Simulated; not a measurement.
Cost and result for the atomization energy of `C[N](C)[Cd][SH]` (12 atoms, 11 bonds).

Cartesian coordinates in Å:
```
C 0.465 -0.055 -1.515
N 0.078 -0.260 -0.144
C -0.907 -1.301 -0.014
Cd 0.181 1.233 1.189
S 0.432 2.895 2.797
H 1.242 0.709 -1.600
H -0.371 0.245 -2.170
H 0.880 -0.984 -1.939
H -0.516 -2.250 -0.413
H -1.844 -1.092 -0.559
H -1.167 -1.476 1.033
H 1.528 2.336 3.336
```

The species carries charge 0 and has multiplicity 1. Correlated methods include outer-core shells of Cd, which these sets cover unevenly. Cd: def2 effective core potential. Geometry: relaxed with PBE0-D4/def2-TZVP. It is one conformer, not always the lowest. Program: an electronic-structure code. All runs use 2 threads of an AMD EPYC 7R13 on a shared host and a share of an NVIDIA H100 80 GB. Times are those of one run each, without the atoms' runs, and a repeat can differ threefold. Electronic energies, without spin–orbit coupling; frozen cores. CCSD(T)/CBS adds CCSD(T) − MP2 in def2-TZVPP to the MP2 limit, and its time is that of the two runs behind it. T1 = 0.014. With those shells the extrapolation isn't a true limit. B3LYP takes the VWN-RPA correlation (the form of Gaussian; ORCA's B3LYP/G).

CCSD(T)/CBS is a level of theory with its own doubt, some kJ/mol a heavy atom from the limit and from the frozen cores, so smaller differences don't rank the functionals.

| level | functions | wall time |
| --- | --- | --- |
| PBE-D4/def2-TZVPP (with forces) | 289 | 3.1 s |
| PBE0-D4/def2-TZVPP | 289 | 3.3 s |
| B2PLYP/def2-TZVPP | 289 | 3.9 s |
| r2SCAN-D4/def2-TZVPP (with forces) | 289 | 4.2 s |
| B3LYP-D4/def2-TZVPP (with forces) | 289 | 4.6 s |
| MP2/def2-QZVPP | 539 | 4.9 s |
| ωB97X-V/def2-TZVPP | 289 | 5.5 s |
| ωB97M-V/def2-TZVPP (with forces) | 289 | 9 s |
| CCSD(T)/def2-TZVPP | 289 | 10 s |
| CCSD(T)/CBS(def2) | – | 15 s |

(1) What atomization energy does each give, and how far from CCSD(T)/CBS? (Best estimate.)

## Answers

(1) The program gave:
| level | atomization (kJ/mol) | difference from CCSD(T)/CBS | per bond |
| --- | --- | --- | --- |
| PBE-D4/def2-TZVPP (with forces) | 3992.0 | 85.3 | 7.8 |
| PBE0-D4/def2-TZVPP | 3926.6 | 19.9 | 1.8 |
| B2PLYP/def2-TZVPP | 3852.0 | -54.7 | -5.0 |
| r2SCAN-D4/def2-TZVPP (with forces) | 3919.8 | 13.1 | 1.2 |
| B3LYP-D4/def2-TZVPP (with forces) | 3902.0 | -4.7 | -0.4 |
| MP2/def2-QZVPP | 3901.8 | -4.9 | -0.4 |
| ωB97X-V/def2-TZVPP | 3940.5 | 33.8 | 3.1 |
| ωB97M-V/def2-TZVPP (with forces) | 3935.9 | 29.2 | 2.7 |
| CCSD(T)/def2-TZVPP | 3793.2 | -113.5 | -10.3 |
| CCSD(T)/CBS(def2) | 3906.7 | 0.0 | 0.0 |

In def2-TZVPP, CCSD(T) changes the Hartree–Fock value by +1045.6 kJ/mol (the triples alone add +62.5 kJ/mol) and MP2 changes it by +1085.0 kJ/mol; breaking electron pairs costs correlation energy, which Hartree–Fock lacks. From PBE to PBE0 (25 % exact exchange), in def2-TZVPP and without D4, the atomization energy moves by −61.6 kJ/mol: exact exchange takes away binding that semilocal exchange gives to molecules. The D4 term adds +40.8 kJ/mol with B3LYP and +21.4 kJ/mol with PBE0; it sums over pairs of atoms, weighted by their polarisabilities, and B3LYP, whose exchange is more repulsive, gets the larger term.
